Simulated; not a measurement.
Start from `CC1=CC(C)=[O+][B-](Cl)(Cl)O1` and change one atom or group to get `CC(=O)C=C(C)C`.

PBE0-D4/def2-TZVP geometries, multiplicity 1. Each molecule was computed in one conformer, which needn't be the lowest.

```csv
property,`CC1=CC(C)=[O+][B-](Cl)(Cl)O1`
HOMO–LUMO gap (PBE/def2-TZVPP) / eV,2.93
HOMO–LUMO gap (B3LYP/def2-TZVPP) / eV,4.63
HOMO–LUMO gap (PBE0/def2-TZVPP) / eV,5.11
HOMO energy (B3LYP/def2-TZVPP) / eV,-7.40
LUMO energy (ωB97M-V/def2-TZVPP) / eV,-0.47
HOMO–LUMO gap (ωB97M-V/def2-TZVPP) / eV,9.45
```

(1) What does the change do to each property? (An estimate is asked.)

## Answers

(1) The calculation gave: 
| property | `CC(=O)C=C(C)C` | shift |
| --- | --- | --- |
| HOMO–LUMO gap (PBE/def2-TZVPP) / eV | 3.05 | 0.12 |
| HOMO–LUMO gap (B3LYP/def2-TZVPP) / eV | 5.17 | 0.54 |
| HOMO–LUMO gap (PBE0/def2-TZVPP) / eV | 5.63 | 0.52 |
| HOMO energy (B3LYP/def2-TZVPP) / eV | -6.70 | 0.70 |
| LUMO energy (ωB97M-V/def2-TZVPP) / eV | 0.82 | 1.29 |
| HOMO–LUMO gap (ωB97M-V/def2-TZVPP) / eV | 10.19 | 0.74 |

With PBE0 the HOMO rises by 0.74 eV and the LUMO rises by 1.26 eV, so the gap widens by about 0.52 eV. PBE moves the HOMO by 1.01 eV and ωB97M-V by 0.57 eV.

B3LYP here is the variant with VWN-RPA as its local correlation; programs differ in this.

Positive LUMOs are unbound, so they and the gaps depend on the basis.

Wall-clock times of runs on species here (17 atoms): PBE0-D4/def2-TZVPP single point (2 runs), 2.3 to 12 s each; PBE0-D4/def2-TZVP relaxation (2 runs), 31 to 79 s each. They ran on one NVIDIA H100 GPU, with 2 to 5 threads of AMD EPYC 7R13. The hosts and some GPUs were shared, so the times are rough. The program was a development build.
